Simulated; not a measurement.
Reaction (formal exchange of groups at a B–B bond): `CB(F)BCl` + `CCC` → `CC(C)BCl` + `CBF`

Program: an electronic-structure code. Geometries: PBE0-D4/def2-TZVP. ΔE: electronic, gas phase. CCSD(T)/CBS is the MP2 limit (def2-TZVPP, def2-QZVPP) plus CCSD(T) − MP2 in def2-TZVPP, frozen cores. This one scheme is used for every species. Functionals use def2-TZVPP. One conformer a species, not always the lowest.

(1) Is it downhill or uphill in electronic energy at CCSD(T)/CBS, and by how much? (Best estimate.)

(2) What do these levels give: LDA (SPW92), ωB97M-V, LC-ωPBE, CCSD(T)/def2-TZVPP, MP2/def2-QZVPP, HF/CBS(def2)? (Estimate.)

Largest T1 diagnostic among the species: 0.013.

## Answers

(1) The calculation gave: Downhill: ΔE = -0.32 eV.

(2) Computed: LDA (SPW92) -0.33, ωB97M-V -0.34, LC-ωPBE -0.26, CCSD(T)/def2-TZVPP -0.32, MP2/def2-QZVPP -0.39, HF/CBS(def2) -0.25 eV.

From BLYP to BHLYP (50 % exact exchange), in def2-TZVPP and without D4, ΔE moves by −0.07 eV. In def2-TZVPP, CCSD(T) changes the Hartree–Fock value by −0.07 eV (the triples alone add −0.02 eV) and MP2 changes it by −0.15 eV. The D4 term adds −0.05 eV with B3LYP and −0.03 eV with PBE0; it sums over pairs of atoms, weighted by their polarisabilities, and B3LYP, whose exchange is more repulsive, gets the larger term.

B3LYP here is the variant with VWN-RPA as its local correlation; programs differ in this.

Wall-clock times of runs on species here (7 to 13 atoms): PBE0-D4/def2-TZVPP single point (4 runs), 1.7 to 4.8 s each; wB97M-V/def2-TZVPP single point (4 runs), 5.5 to 18 s each; MP2/def2-QZVPP single point (3 runs), 22 to 32 s each; PBE0-D4/def2-TZVP vibrational analysis (4 runs), 48 s to 3.2 min each. They ran on 2 to 4 threads of AMD EPYC 7R13 or Arm Neoverse V1 (where recorded). Some hosts were shared, and the program was a development build.
